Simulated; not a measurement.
Results of a calculation; reference values are marked as such.
At XXI, 65 electrons, occupied as [Kr] 4d10 4f14 5s2 5p3.

Code: a radial shooting solver on a logarithmic mesh with Libxc functionals. Model: non-relativistic Kohn-Sham, LDA (Slater exchange, Perdew-Wang correlation), spin-unpolarised, spherical densities, point nucleus; relativity is left out, which matters for an element this heavy.

Energy parts (hartree):
total: -21114.5125
kinetic: 21108.8313
electron-nucleus: -49097.3371
Hartree: 7231.1949
exchange-correlation: -357.2016

Orbitals (lengths in bohr, moments of r in powers of bohr):
1s: occ. 2; eigenvalue (hartree) -3144.564; <r> 0.01781
2s: occ. 2; eigenvalue (hartree) -548.8205; <r> 0.07476
2p: occ. 6; eigenvalue (hartree) -530.0931; <r> 0.06309
3s: occ. 2; eigenvalue (hartree) -145.6608; <r> 0.1874
3p: occ. 6; eigenvalue (hartree) -136.6442; <r> 0.1780
3d: occ. 10; eigenvalue (hartree) -119.7759; <r> 0.1548
4s: occ. 2; eigenvalue (hartree) -46.02441; <r> 0.4046
4p: occ. 6; eigenvalue (hartree) -41.98972; <r> 0.4054
4d: occ. 10; eigenvalue (hartree) -34.50181; <r> 0.4049
4f: occ. 14; eigenvalue (hartree) -24.24678; <r> 0.3986
5s: occ. 2; eigenvalue (hartree) -20.11899; <r> 0.8020
5p: occ. 3; eigenvalue (hartree) -18.50648; <r> 0.8272

The highest occupied level is 5p at -503.59 eV. Summed over all electrons, <r^2> = 10.31 bohr^2, which gives a Langevin (diamagnetic) susceptibility term of -8.16 x 10^-6 cm^3/mol. Virial ratio -V/T = 2.00027. The electron density at the nucleus is 4.415e+05 e/bohr^3.

Time and hardware: the calculation behind this needed 0.12 s (wall time) on one thread (processor not recorded).
